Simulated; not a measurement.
Harmonic frequencies (cm⁻¹) at PBE0-D4/def2-TZVP from the program: 94, 145, 188, 198, 234, 250, 435, 478, 729, 769, 937, 3875.

Each molecule was computed in one conformer, which needn't be the lowest.

(1) Which molecule is it?
A. `[OH][Ge]([F])([Cl])[Cl]`
B. `[SH][GeH3]`
C. `[SH][Ge]([Cl])([Cl])[Cl]`
D. `[F][GeH3]`

Results:

(1) A.

Wall times of runs on species here: PBE0-D4/def2-TZVP vibrational analysis (4 runs), 33 s to 2.1 min each. They ran on 2 to 4 threads of AMD EPYC 9R45 or Arm Neoverse V1 (where recorded). Some shared hosts; development build.
